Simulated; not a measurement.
Results of a calculation; reference values are marked as such.
All-electron atom: Bh IV in [Rn] 5f14 6d3 7s1 (not the ground configuration).

Level of theory: Dirac Kohn-Sham, PBEsol, spin-unpolarised, spherical densities, point nucleus; open shells fill j = l - 1/2 first (a radial shooting solver on a logarithmic mesh with Libxc functionals).

Energy parts (eV):
| part | energy |
|---|---|
| total | -1139444.10 |
| kinetic | 1574460.16 |
| electron-nucleus | -3105805.70 |
| Hartree | 409091.77 |
| exchange-correlation | -17190.33 |

Orbitals (lengths in bohr, moments of r in powers of bohr):
| orbital | occ. | eigenvalue (eV) | <r^2> |
|---|---|---|---|
| 1s1/2 | 2 | -170143.8 | 0.0001634 |
| 2s1/2 | 2 | -33838.82 | 0.002347 |
| 2p1/2 | 2 | -32740.72 | 0.001552 |
| 2p3/2 | 4 | -24324.62 | 0.002705 |
| 3s1/2 | 2 | -8959.245 | 0.01542 |
| 3p1/2 | 2 | -8469.648 | 0.01363 |
| 3p3/2 | 4 | -6455.159 | 0.01963 |
| 3d3/2 | 4 | -5746.616 | 0.01444 |
| 3d5/2 | 6 | -5384.542 | 0.01597 |
| 4s1/2 | 2 | -2506.618 | 0.06969 |
| 4p1/2 | 2 | -2278.735 | 0.06831 |
| 4p3/2 | 4 | -1715.464 | 0.09302 |
| 4d3/2 | 4 | -1375.940 | 0.08911 |
| 4d5/2 | 6 | -1281.143 | 0.09630 |
| 4f5/2 | 6 | -834.1672 | 0.08411 |
| 4f7/2 | 8 | -806.8392 | 0.08732 |
| 5s1/2 | 2 | -637.4262 | 0.2753 |
| 5p1/2 | 2 | -540.1024 | 0.2897 |
| 5p3/2 | 4 | -384.9424 | 0.3937 |
| 5d3/2 | 4 | -247.6258 | 0.4570 |
| 5d5/2 | 6 | -225.2684 | 0.4964 |
| 5f5/2 | 6 | -67.9758 | 0.7924 |
| 5f7/2 | 8 | -63.8816 | 0.8361 |
| 6s1/2 | 2 | -127.6904 | 1.231 |
| 6p1/2 | 2 | -95.7892 | 1.459 |
| 6p3/2 | 4 | -67.5402 | 2.143 |
| 6d3/2 | 3 | -33.1864 | 3.803 |
| 6d5/2 | 0 | -30.9811 | 4.224 |
| 7s1/2 | 1 | -31.9619 | 6.660 |

The highest occupied level is 7s1/2 at -31.962 eV. Summed over all electrons, <r^2> = 54.07 bohr^2, which gives a Langevin (diamagnetic) susceptibility term of -42.8 x 10^-6 cm^3/mol.

The run behind this needed 0.12 s on one thread (processor not recorded).
